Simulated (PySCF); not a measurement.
## EPR parameters of C7H9O

Compound: C₇H₉O (doublet state).
Z-matrix (Å and degrees, GFN2-xTB geometry), rows numbered from 1:
```
C 
C   1  1.2798
C   2  1.5592  1  124.89
C   3  1.5246  2  108.29  1   126.68
C   3  1.4800  2  106.24  1  -112.34
C   5  1.3426  3  127.45  2    96.47
C   6  1.4520  5  126.23  3     2.33
O   7  1.2092  6  124.32  5  -176.08
H   1  1.0625  2  142.38  3     2.63
H   2  1.0815  1  122.85  3   178.66
H   3  1.0899  2  107.92  1     7.69
H   4  1.0884  3  109.89  2  -178.18
H   4  1.0876  3  110.31  2   -58.59
H   4  1.0882  3  110.87  2    61.86
H   5  1.0844  3  114.34  2   -79.98
H   6  1.0823  5  119.37  3  -177.53
H   7  1.1066  6  115.54  5     3.73
```

The hyperfine couplings belong to this conformer and change with its torsions.

The species is `[H]/[C]=C\[C@@H](C)/C=C\C=O` [radical].

Computed, not measured: UKS B3LYP, pcH-1 on C H O, non-relativistic, mean-field spin-orbit, GIAO in PySCF. One conformer (not necessarily the lowest) at the GFN2-xTB geometry, without solvent, vibrations or thermal averaging. The geometry wasn't refined by DFT: couplings that depend on bond lengths, twists or pyramidal angles can differ widely from those at the functional's own minimum. No stability test was run, so a lower SCF solution isn't excluded.

```json
{"g1, g2, g3": "2.00188, 2.00219, 2.00286", "g_iso": "2.00231", "Form of g": "rhombic: the two nearest values differ by 31 % of g3 − g1", "⟨S²⟩": "0.7589 (exact 0.7500)", "HOMO–LUMO gap, α and β orbitals": "4.38, 4.47 eV", "Total energy": "-347.27576 Eh", "Basis functions": "290"}
```

Hyperfine couplings atom by atom, in mT; T1 to T3 are the principal values of the dipolar part; ρ(0) is the spin density at the nucleus (MHz turned into mT with g_iso):

| atom | isotope | a_iso | T1 | T2 | T3 | Mulliken spin population | ρ(0) (bohr⁻³) |
| --- | --- | --- | --- | --- | --- | --- | --- |
| C1 | 13C | 9.95 | -2.90 | -2.16 | 5.06 | 1.02 | 0.2480 |
| C2 | 13C | -0.80 | -0.63 | 0.06 | 0.57 | -0.17 | -0.0199 |
| C3 | 13C | 2.98 | -0.35 | -0.32 | 0.67 | 0.09 | 0.0742 |
| C4 | 13C | -0.18 | -0.02 | -0.02 | 0.04 | 0.00 | -0.0046 |
| C5 | 13C | -0.21 | -0.09 | 0.02 | 0.07 | -0.02 | -0.0051 |
| C6 | 13C | 0.08 | -0.08 | -0.06 | 0.13 | 0.03 | 0.0019 |
| C7 | 13C | -0.01 | -0.02 | 0.00 | 0.02 | 0.00 | -0.0003 |
| O8 | 17O | -0.03 | -0.13 | 0.06 | 0.07 | 0.01 | 0.0013 |
| H9 | 1H | 0.70 | -1.17 | -0.21 | 1.38 | 0.00 | 0.0044 |
| H10 | 1H | 4.13 | -0.21 | -0.18 | 0.39 | 0.05 | 0.0259 |
| H11 | 1H | -0.22 | -0.24 | -0.05 | 0.28 | 0.00 | -0.0014 |
| H12 | 1H | 0.22 | -0.04 | -0.02 | 0.07 | 0.00 | 0.0014 |
| H13 | 1H | 0.09 | -0.06 | -0.04 | 0.10 | 0.00 | 0.0006 |
| H14 | 1H | 0.00 | -0.05 | -0.03 | 0.08 | 0.00 | 0.0000 |
| H15 | 1H | 0.06 | -0.04 | -0.03 | 0.08 | 0.00 | 0.0004 |
| H16 | 1H | -0.06 | -0.05 | -0.02 | 0.07 | 0.00 | -0.0003 |
| H17 | 1H | 0.00 | -0.06 | -0.04 | 0.11 | 0.00 | 0.0000 |

Largest spin populations (Mulliken): C1 (+1.02), C2 (-0.17) and C3 (+0.09). C1 is the only atom above +0.15. The positive populations add up to 1.20 and the negative ones to -0.20, together 2S = 1.

Axes: g1 points within 5° of the C1–H9 bond and g2 points within 2° of the C2–C3 bond.

Under fast tumbling the dipolar parts average out, and these isotropic splittings remain: 1 × 1H (H10, I = 1/2, 2 lines) with 4.13 mT, 1 × 1H (H9, I = 1/2, 2 lines) with 0.70 mT, 1 × 1H (H11, I = 1/2, 2 lines) with 0.22 mT, 3 × 1H (H12/H13/H14, I = 1/2, 4 lines) with 0.10 mT, 1 × 1H (H15, I = 1/2, 2 lines) with 0.06 mT and 1 × 1H (H16, I = 1/2, 2 lines) with 0.06 mT.

Nuclei that the bonding pattern makes equivalent are averaged, as if the motion that swaps them (rotation, inversion, ring flip) were fast. The three 1H nuclei of mean +2.9 MHz run from 0.0 to 6.1 MHz in the frozen geometry.

The 13C coupling of C1 (278.8 MHz) shows only in satellite lines or after enrichment, since that isotope makes up about 1.07 % of natural carbon.

On an Arm Neoverse V2 with one thread, shared host with 96 logical CPUs at a one-minute load of 44, this took 78 s wall (with the writing of density and orbital grids) and 1.1 GiB of memory at its peak.
